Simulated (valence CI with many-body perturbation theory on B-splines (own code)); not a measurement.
## E1 transitions of Pa59+

Calculated by relativistic CI+MBPT: four valence electrons over a frozen Dirac-Fock core [Ar] 3d10, a basis of 11 s, 11 p, 9 d, 7 f, 5 g, 2 h, 1 i functions for each j, with the one-electron correlation potential Σ1 (screened to all orders), the two-electron term Σ2, the three-electron term Σ3, Breit, model QED; selected single and double excitations, second order for the rest (own B-spline code, finite nucleus).

The last digits are not significant, and no measured levels were compared; by estimate large intervals hold to a few tenths of a per cent, small ones and those within an open d or f shell to about a per cent.

Lines 201 to 250 of 252 in falling wavelength, among levels below 8495.1 × 10³ cm⁻¹, chosen from the strongest by gf and those to the six lowest levels. Wavelengths and rates use the calculated energies. Electric multipoles are in the length gauge, E1 and E2 with the static RPA response of the core. Weak lines are less certain than strong ones. Lines between different terms over intervals too small for the method are left out, as are lines whose strength nearly cancels. The highest levels of a list are the least certain.

Levels are named by their leading jj configuration (3d3/2^4 stands for four electrons in 3d with j = 3/2), which in mixed levels can hold well under half, so a name can repeat and another be missing. Letters in brackets count levels of one name in rising energy.

```
λ vac (Å)                           Upper                   Lower   A (s⁻¹)  S (a.u.) with core polarisation  S without
    23.56          (4s^2 4p3/2 4d3/2) J=0  (4s^2 4p1/2 4p3/2) J=1  5.42e+12                         3.50e-02   3.68e-02
    23.56          (4s^2 4p3/2 4d3/2) J=1  (4s^2 4p1/2 4p3/2) J=1  4.96e+12                         9.60e-02   1.01e-01
    23.55  (4s 4p1/2 4p3/2 4d3/2) J=2 [d]  (4s 4p1/2^2 4p3/2) J=1  4.49e+12                         1.45e-01   1.52e-01
    23.53  (4s 4p1/2 4p3/2 4d3/2) J=0 [b]  (4s 4p1/2^2 4p3/2) J=1  5.38e+12                         3.46e-02   3.64e-02
    23.50          (4s^2 4p1/2 4d3/2) J=1      (4s^2 4p1/2^2) J=0  7.59e+12                         1.46e-01   1.53e-01
    23.48  (4s 4p1/2 4p3/2 4d5/2) J=1 [c]  (4s^2 4p1/2 4d3/2) J=2  4.05e+09                         7.77e-05   8.12e-05
    23.40  (4s 4p1/2 4p3/2 4d5/2) J=2 [c]  (4s^2 4p1/2 4d3/2) J=2  1.83e+10                         5.78e-04   6.09e-04
    23.33  (4s 4p1/2 4p3/2 4d5/2) J=3 [d]  (4s^2 4p1/2 4d3/2) J=2  2.51e+09                         1.10e-04   1.16e-04
    23.21  (4s 4p1/2 4p3/2 4d5/2) J=2 [d]  (4s^2 4p1/2 4d3/2) J=2  6.69e+10                         2.07e-03   2.17e-03
    23.12              (4s^2 4d3/2^2) J=2  (4s^2 4p1/2 4d3/2) J=2  4.99e+12                         1.52e-01   1.60e-01
    22.88  (4s 4p1/2 4p3/2 4d3/2) J=1 [d]  (4s 4p1/2^2 4p3/2) J=2  2.31e+10                         4.09e-04   4.31e-04
    22.76  (4s 4p1/2 4p3/2 4d5/2) J=2 [a]  (4s 4p1/2^2 4p3/2) J=1  1.46e+09                         4.26e-05   4.47e-05
    22.71  (4s 4p1/2 4p3/2 4d3/2) J=2 [d]  (4s 4p1/2^2 4p3/2) J=2  1.71e+11                         4.95e-03   5.20e-03
    22.18  (4s 4p1/2 4p3/2 4d5/2) J=1 [a]  (4s 4p1/2^2 4p3/2) J=1  3.58e+11                         5.78e-03   6.08e-03
    22.06  (4s 4p1/2 4p3/2 4d5/2) J=2 [b]  (4s 4p1/2^2 4p3/2) J=1  1.10e+11                         2.92e-03   3.07e-03
    21.98  (4s 4p1/2 4p3/2 4d5/2) J=2 [a]  (4s 4p1/2^2 4p3/2) J=2  3.89e+10                         1.02e-03   1.07e-03
    21.70  (4s 4p1/2 4p3/2 4d5/2) J=1 [b]  (4s 4p1/2^2 4p3/2) J=1  4.46e+10                         6.75e-04   7.11e-04
    21.69          (4s^2 4p3/2 4d5/2) J=2  (4s^2 4p1/2 4p3/2) J=2  4.28e+09                         1.08e-04   1.13e-04
    21.69  (4s 4p1/2 4p3/2 4d5/2) J=3 [a]  (4s 4p1/2^2 4p3/2) J=2  1.54e+11                         5.43e-03   5.71e-03
    21.48          (4s^2 4p3/2 4d5/2) J=2  (4s^2 4p1/2 4p3/2) J=1  5.49e+09                         1.34e-04   1.42e-04
    21.47  (4s 4p1/2 4p3/2 4d5/2) J=3 [b]  (4s 4p1/2^2 4p3/2) J=2  1.08e+11                         3.68e-03   3.87e-03
    21.44  (4s 4p1/2 4p3/2 4d5/2) J=1 [a]  (4s 4p1/2^2 4p3/2) J=2  4.82e+09                         7.03e-05   7.43e-05
    21.41  (4s 4p1/2 4p3/2 4d5/2) J=1 [c]  (4s 4p1/2^2 4p3/2) J=1  3.71e+09                         5.39e-05   5.69e-05
    21.38      (4s 4p1/2 4p3/2 4d5/2) J=0  (4s 4p1/2^2 4p3/2) J=1  5.03e+11                         2.42e-03   2.55e-03
    21.34  (4s 4p1/2 4p3/2 4d5/2) J=2 [c]  (4s 4p1/2^2 4p3/2) J=1  3.68e+08                         8.84e-06   9.32e-06
    21.32  (4s 4p1/2 4p3/2 4d5/2) J=2 [b]  (4s 4p1/2^2 4p3/2) J=2  7.38e+10                         1.77e-03   1.86e-03
    21.19  (4s 4p1/2 4p3/2 4d5/2) J=2 [d]  (4s 4p1/2^2 4p3/2) J=1  3.71e+10                         8.71e-04   9.16e-04
    21.12  (4s 4p1/2 4p3/2 4d5/2) J=3 [c]  (4s 4p1/2^2 4p3/2) J=2  5.62e+10                         1.83e-03   1.92e-03
    21.11              (4s^2 4d3/2^2) J=2  (4s 4p1/2^2 4p3/2) J=1  5.85e+09                         1.36e-04   1.43e-04
    21.10          (4s^2 4p3/2 4d5/2) J=3  (4s^2 4p1/2 4p3/2) J=2  1.82e+10                         5.90e-04   6.21e-04
    20.99  (4s 4p1/2 4p3/2 4d5/2) J=1 [b]  (4s 4p1/2^2 4p3/2) J=2  4.48e+10                         6.14e-04   6.45e-04
    20.94          (4s^2 4p3/2 4d5/2) J=1  (4s^2 4p1/2 4p3/2) J=2  2.83e+10                         3.84e-04   4.03e-04
    20.74          (4s^2 4p3/2 4d5/2) J=1  (4s^2 4p1/2 4p3/2) J=1  1.05e+10                         1.39e-04   1.47e-04
    20.71  (4s 4p1/2 4p3/2 4d5/2) J=1 [c]  (4s 4p1/2^2 4p3/2) J=2  2.38e+09                         3.13e-05   3.24e-05
    20.69              (4s^2 4d3/2^2) J=0  (4s 4p1/2^2 4p3/2) J=1  5.29e+08                         2.31e-06   2.44e-06
    20.65  (4s 4p1/2 4p3/2 4d5/2) J=2 [c]  (4s 4p1/2^2 4p3/2) J=2  6.29e+09                         1.37e-04   1.43e-04
    20.60  (4s 4p1/2 4p3/2 4d5/2) J=3 [d]  (4s 4p1/2^2 4p3/2) J=2  3.36e+10                         1.01e-03   1.07e-03
    20.51  (4s 4p1/2 4p3/2 4d5/2) J=2 [d]  (4s 4p1/2^2 4p3/2) J=2  1.03e+11                         2.20e-03   2.31e-03
    20.43              (4s^2 4d3/2^2) J=2  (4s 4p1/2^2 4p3/2) J=2  5.15e+07                         1.08e-06   1.13e-06
    18.80          (4s 4p1/2^2 4f5/2) J=2  (4s^2 4p1/2 4p3/2) J=2  1.92e+09                         3.14e-05   3.29e-05
    18.75          (4s 4p1/2^2 4f5/2) J=3  (4s^2 4p1/2 4p3/2) J=2  3.71e+08                         8.44e-06   8.86e-06
    18.64          (4s 4p1/2^2 4f5/2) J=2  (4s^2 4p1/2 4p3/2) J=1  5.27e+08                         8.41e-06   8.82e-06
    18.11          (4s 4p1/2^2 4f7/2) J=3  (4s^2 4p1/2 4p3/2) J=2  5.12e+08                         1.05e-05   1.10e-05
    16.90                (4s 4p3/2^3) J=2  (4s^2 4p1/2 4p3/2) J=2  3.05e+09                         3.63e-05   3.79e-05
    16.77                (4s 4p3/2^3) J=2  (4s^2 4p1/2 4p3/2) J=1  2.28e+09                         2.65e-05   2.77e-05
    16.68      (4s 4p1/2 4p3/2^2) J=1 [a]      (4s^2 4p1/2^2) J=0  4.24e+09                         2.91e-05   3.05e-05
    16.60      (4s 4p1/2 4p3/2^2) J=1 [b]      (4s^2 4p1/2^2) J=0  1.96e+09                         1.33e-05   1.38e-05
    16.44                (4s 4p3/2^3) J=1  (4s^2 4p1/2 4p3/2) J=2  2.95e+09                         1.94e-05   2.03e-05
    16.31                (4s 4p3/2^3) J=1  (4s^2 4p1/2 4p3/2) J=1  6.83e+08                         4.39e-06   4.56e-06
    15.24          (4s^2 4p3/2 4d3/2) J=1      (4s^2 4p1/2^2) J=0  4.95e+07                         2.59e-07   2.81e-07
```

Timing: the run behind this took 3 min on one thread of Intel Xeon Platinum 8559C (Emerald Rapids). The host was shared with other jobs.
